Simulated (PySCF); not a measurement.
A structure optimised at TPSSh-D3(BJ)/def2-SVP, used in a PySCF frequency run:

```xyz
15

C      2.4553     0.0000     0.3850
C      1.2019     0.0000    -0.4832
N      0.0000     0.0000     0.3095
C     -1.2019     0.0000    -0.4832
C     -2.4553     0.0000     0.3850
H      2.4727     0.8895     1.0331
H      2.4727    -0.8895     1.0331
H      3.3659     0.0000    -0.2344
H      1.2005     0.8809    -1.1630
H      1.2005    -0.8809    -1.1630
H     -1.2005    -0.8809    -1.1630
H     -1.2005     0.8809    -1.1630
H     -2.4727     0.8895     1.0331
H     -2.4727    -0.8895     1.0331
H     -3.3659     0.0000    -0.2344
```
Charge 0, spin multiplicity 2.

Question: Write its SMILES, formula and point group.

Answer: CC[N]CC, C4H10N, C2v

Question: What are its rotational constants (standard atomic weights)?

Answer: 18.939, 2.1133, 1.9961 GHz
